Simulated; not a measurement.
Total energies of trans-PtH2(PMe2H)2 (C4H16P2Pt) from the program at r2SCAN-D4/def2-TZVP, gas phase (1 Eh = 27.2114 eV = 2625.5 kJ/mol). The reference geometry is relaxed at PBE0-D4/def2-SVP.

```tsv
state	geometry	energy (Eh)
charge 0 singlet	reference	-964.19255
charge 1 doublet	reference	-963.90612
charge 0 triplet	relaxed at PBE0-D4/def2-SVP	-964.12602
free Pt atom (triplet)	–	-119.30582
free H atom (doublet)	–	-0.49993
free P atom (quartet)	–	-341.23792
free C atom (triplet)	–	-37.83292
```

In the def2 sets Pt takes a core potential; there is no spin–orbit coupling.

Q: Work out the vertical ionisation energy to the doublet.

A: E(charge 1 doublet) − E(charge 0 singlet) = -963.90612 − (-964.19255) = 0.28643 Eh = 7.79 eV. For comparison, −ε of the highest occupied level is 5.05 eV at this level, 2.74 eV less.

Q: Which of the charge 0 states is lowest, and how far above it are the others?

A: The singlet. triplet: -964.12602 − (-964.19255) = 0.06653 Eh = 174.7 kJ/mol.

Q: What is the binding energy per atom against free atoms?

A: Atoms: 1 × (-119.30582) + 16 × (-0.49993) + 2 × (-341.23792) + 4 × (-37.83292) = -961.11222 Eh. Binding: -961.11222 − (-964.19255) = 3.08033 Eh = 83.82 eV, or 3.64 eV for each of 23 atoms (no zero-point energy, no counterpoise term).

Time and hardware: 3 timed runs behind this (r2SCAN-D4/def2-TZVP single point; inputs of 23 atoms) took 19 to 55 s of wall time each, on 4 threads of Arm Neoverse N1. Launch command: `dft run in.yaml --threads 4 --pin off --events-out ev --progress --plain --max-ram 8704MiB`. The hosts were shared with other jobs. The program was a development build.
